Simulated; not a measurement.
C8H14MnO6⁻, that is trans-Mn(MeOH)2(malonaldehydate)2 with one electron more. Charge -1, multiplicity 5. Geometry r2SCAN-D4/def2-SVP, that of the neutral sextet; atoms count from 1.

```xyz
29

Mn   -0.0962    0.1801   -0.1304
O     1.8163    1.3239    0.1365
C     2.8864    1.1260   -0.7836
H     2.1176    1.1561    1.0413
H     3.6590    1.9041   -0.6629
H     2.4481    1.1986   -1.7870
H     3.3407    0.1269   -0.6713
O    -1.7260   -1.3660   -0.0818
C    -2.6417   -1.4025    1.0089
H    -1.3199   -2.2358   -0.2070
H    -3.5277   -2.0106    0.7596
H    -2.9494   -0.3643    1.1881
H    -2.1684   -1.7930    1.9256
O    -0.0452    0.8747   -2.1111
C    -0.7747    1.7760   -2.6100
C    -1.7822    2.5167   -1.9656
C    -2.1387    2.3602   -0.6137
O    -1.6363    1.5627    0.2259
H    -0.6046    2.0137   -3.6852
H    -2.3231    3.2628   -2.5534
H    -2.9581    3.0188   -0.2445
O     0.3217   -0.1988    1.9486
C     0.9171   -1.1952    2.4414
C     1.5205   -2.2634    1.7487
C     1.5491   -2.3904    0.3455
O     1.0388   -1.6139   -0.5067
H     0.9847   -1.2382    3.5538
H     2.0090   -3.0428    2.3399
H     2.0831   -3.2863   -0.0497
```

Single mean-field runs in def2-TZVP are fitted with def2-universal-jkfit. The charge -1 quintet is spin-contaminated (final ⟨S²⟩ up to 6.89, 6.00 for a pure state). The highest occupied level of the charge -1 quintet lies above zero (up to 1.48 eV). Energy differences put its binding near zero (-0.02 eV; vertical, against the charge 0 sextet, at PBE0-D4/def2-TZVP), which leaves it undecided.

Estimate the Mulliken populations from the PBE0/def2-TZVP orbitals of the program.


```
atom  charge (e)  spin (α − β)  d electrons
 Mn1        0.90          4.83         5.37
  O2       -0.43          0.00            –
  C3       -0.21          0.00            –
  H4        0.33          0.00            –
  H5        0.09          0.00            –
  H6        0.15          0.00            –
  H7        0.13          0.00            –
  O8       -0.43          0.00            –
  C9       -0.21          0.00            –
 H10        0.33          0.00            –
 H11        0.09          0.00            –
 H12        0.15          0.00            –
 H13        0.13          0.00            –
 O14       -0.51         -0.04            –
 C15        0.14         -0.18            –
 C16       -0.28          0.09            –
 C17        0.14         -0.19            –
 O18       -0.51         -0.04            –
 H19        0.03          0.02            –
 H20        0.06          0.00            –
 H21        0.03          0.02            –
 O22       -0.52         -0.07            –
 C23        0.04         -0.29            –
 C24       -0.23          0.13            –
 C25        0.03         -0.29            –
 O26       -0.52         -0.07            –
 H27        0.02          0.03            –
 H28        0.05         -0.01            –
 H29        0.02          0.03            –
```
Mulliken values depend strongly on the basis.

Where does the spin sit?

Summed by element: Mn 4.83, O -0.22, C -0.71, H 0.10, of 4 unpaired in all. Largest on single atoms: Mn1 4.83, C25 -0.29, C23 -0.29.

And the Mayer bond orders between heavy atoms (over 0.3)?

Mn1–O14 0.37 (2.10 Å); Mn1–O18 0.37 (2.10 Å); Mn1–O22 0.34 (2.15 Å); Mn1–O26 0.34 (2.16 Å); O2–C3 0.97 (1.43 Å); O8–C9 0.97 (1.42 Å); O14–C15 1.47 (1.26 Å); C15–C16 1.35 (1.41 Å); C16–C17 1.35 (1.41 Å); C17–O18 1.47 (1.26 Å); O22–C23 1.44 (1.26 Å); C23–C24 1.33 (1.41 Å); C24–C25 1.33 (1.41 Å); C25–O26 1.45 (1.26 Å).
